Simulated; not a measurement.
The numbers below are computed, except where a source is named.
All-electron atom: Cf II in [Rn] 5f10 6d1 (not the ground configuration). Level of theory: scalar-relativistic Kohn-Sham, PBE, spin-unpolarised, spherical densities, finite nucleus; Fermi nuclear charge, rms radius 5.84 fm (estimated from 0.836 A^(1/3) + 0.57 fm) (a radial shooting solver on a logarithmic mesh with Libxc functionals).

Unscreened Slater integrals over Kohn-Sham orbitals (hartree).

integral      value
F0(6d,6d)   0.28867
F2(6d,6d)   0.14456
F4(6d,6d)  0.093129
F0(6d,5f)   0.37381
F2(6d,5f)   0.10314
F4(6d,5f)  0.051823
G1(6d,5f)  0.060316
G3(6d,5f)  0.042681
G5(6d,5f)  0.031427
F0(6d,6p)   0.35979
F2(6d,6p)   0.14892
G1(6d,6p)   0.15089
G3(6d,6p)  0.092958
F0(6d,6s)   0.37274
G2(6d,6s)  0.063877
F0(5f,5f)   0.76961
F2(5f,5f)   0.37405
F4(5f,5f)   0.24200
F6(5f,5f)   0.17695
F0(5f,6p)   0.61154
F2(5f,6p)   0.26667
G2(5f,6p)   0.17869
G4(5f,6p)   0.13013
F0(5f,6s)   0.71680
G3(5f,6s)   0.22356
F0(6p,6p)   0.54298
F2(6p,6p)   0.29524
F0(6p,6s)   0.60029
G1(6p,6s)   0.36422
F0(6s,6s)   0.68945

Derived for the open shells (J is the average intra-shell exchange parameter used in DFT+U). 5f: F4/F2 = 0.647, F6/F2 = 0.473, J = (286 F2 + 195 F4 + 250 F6)/6435 = 0.03083 hartree. 6d: Racah B = F2/49 - 5 F4/441 = 0.001894 hartree, C = 35 F4/441 = 0.007391 hartree, C/B = 3.90, F4/F2 = 0.644, J = (F2 + F4)/14 = 0.01698 hartree.

Timing: the calculation behind this needed 0.2 s of wall time on one thread (processor not recorded).
